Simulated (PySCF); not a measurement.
# Unknown compound

An unknown has the formula C₇H₄FNO. Its calculated NMR data are:

1H NMR (300 MHz, computed): δ 8.75 (m, 1H), 7.82 (d, 1H), 7.61 (m, 1H), 7.59 (m, 1H).

13C{1H} NMR (computed): δ 158.4, 156.7, 149.4, 133.6, 129.7, 121.8, 120.7.

Theory: coordinates at the GFN2-xTB level, shielding tensors at PBE0/pcSseg-1 (GIAO), in PySCF 2.14.0 with density-fitted response routines (one conformer, isolated molecule, non-relativistic Hamiltonian).

Chemical shifts δ = σref − σ; 1H and 13C vs TMS, all at this level.

Question: Which of these isomers gave the spectra?
A. Fc1cncc2occc12
B. Fc1cccc2cnoc12
C. C#CC(=C)c1conc1F

Answer: B. 

1. The formula gives 6 degrees of unsaturation (2 rings in the answer).
2. 7 carbon signals for 7 carbons: no two carbons are equivalent.
3. Carbon types of the structure: 3 × C, 4 × CH, which accounts for all hydrogens.
4. δC 158.4, 133.6: ring-fusion aromatic carbon.
5. δC 156.7: aromatic carbon bearing fluorine; an ipso carbon deshielded by its heteroatom.
6. δC 149.4: aromatic CH next to a ring nitrogen; the adjacent pyridine-type nitrogen withdraws density from it.
7. δC 129.7, 121.8, 120.7: aromatic CH.
8. δH 8.75: hydrogen on an aromatic CH next to a ring nitrogen; ring current plus the neighbouring ring nitrogen.

The others: C#CC(=C)c1conc1F has carbons computed at 180.6, 167.4, 133.8, 122.6, 116.0, 87.9, 85.8, with a different DEPT pattern; Fc1cncc2occc12 has carbons computed at 162.2, 159.5, 152.3, 135.4, 134.7, 129.5, 109.6.

Splittings by 19F in the carbon and heteronuclear signals aren't shown, as no couplings were computed. Shifts are as computed. Against solution values, carbons near 30 ppm lie about +3 ppm off and those near 130 ppm about +5 ppm. Of 1211 compounds with measured shifts, 218 miss one by over three times the rms of a fit or turn the order of signals round; such compounds aren't used in these exercises. No couplings were computed; multiplicities are counted from neighbouring protons, with m where these are inequivalent, close in shift, in a saturated or five-membered ring or joined by F or P, and br s for small geminal =CH2 splittings.

Timing: 3 timed runs behind this (PBE0/pcSseg-1 NMR shielding; inputs of 14 atoms) needed 35 to 49 s of wall time each, on one thread of Intel Xeon Platinum 8259CL or Intel Xeon Platinum 8488C (where recorded). Some hosts were shared, so the times are rough.
